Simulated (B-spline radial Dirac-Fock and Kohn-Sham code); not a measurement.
## Sg⁶⁰⁺: scattering cross sections and density moments

System: seaborgium as Sg⁶⁰⁺, [Kr] 4d10 (predicted ground configuration).

Model: configuration-average Dirac-Fock orbitals. Program: an atomic code on a B-spline grid.

| Property | Result |
| --- | --- |
| Sum of ⟨r⟩ | 7.094 bohr |
| Sum of ⟨r²⟩ | 1.659 bohr² |
| Sum of ⟨1/r⟩ | 914.66 per bohr |
| Langevin diamagnetic susceptibility | -1.31 × 10⁻⁶ cm³/mol |
| Lamb shielding (α²/3)Σ⟨1/r⟩ | 16240 ppm |

Coherent scattering is the Thomson cross section weighted by f₀², without anomalous dispersion; incoherent scattering is Klein-Nishina weighted by S. The Lamb formula is the non-relativistic shielding expression. Electron correlation is left out. A dash stands where the photon energy is too low for the impulse approximation behind that column.

| hν (keV) | coherent (b) | incoherent (b) | incoherent per electron (b) |
| --- | --- | --- | --- |
| 1 | 1405 | – | – |
| 2 | 1398 | – | – |
| 8.0478 | 1265 | – | – |
| 17.4793 | 913.1 | – | – |
| 30 | 558.1 | 7.658 | 0.166 |
| 50 | 308.4 | 11.37 | 0.247 |
| 100 | 112.9 | 14.73 | 0.320 |
| 1000 | 1.990 | 9.408 | 0.205 |

Incoherent scattering overtakes coherent scattering between 100 and 1000 keV.

Values without a named source are computed, but for edge energies of neutral atoms, which are taken from tables.
